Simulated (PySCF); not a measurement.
**How methods differ on the excitation energy of Po²⁺**

Po²⁺ [Xe] 4f14 5d10 6s2 6p2 (3P) → Po²⁺ [Xe] 4f14 5d10 6s2 6p1 6d1 (high-spin determinant), as a difference of total energies. Calculation: PySCF 2.14, in aug-cc-pwCVTZ-PP with ECP60MDF; a scalar-relativistic core potential. Correlated levels: valence: 5s2 5p6 5d10 frozen. The calculations carry no spin-orbit coupling.

| method | excitation energy (eV) |
| --- | --- |
| UHF | 12.670 |
| MP2 (valence) | 12.443 |
| SCS-MP2 (valence) | 12.458 |
| CCSD (valence) | 11.426 |
| CCSD(T) (valence) | 10.754 |

Question: How much does correlation contribute at CCSD(T) (valence)?

Answer: 10.754 − (12.670) = -1.916 eV, measured against UHF.

Spin-orbit coupling is strong in these open shells (close to jj coupling). The scalar numbers leave it out and a first-order estimate fails, so it can dominate the gap to the real levels.

The promoted electron is Rydberg-like, and one or two diffuse shells describe it only roughly, which tends to raise the upper state.

The coupled-cluster amplitudes are large for the upper state (T1 above 0.03 or a double amplitude above 0.15), so a single reference is strained.

One determinant can mix LS terms or lose the atom's symmetry, so its energy needn't be that of a pure term.
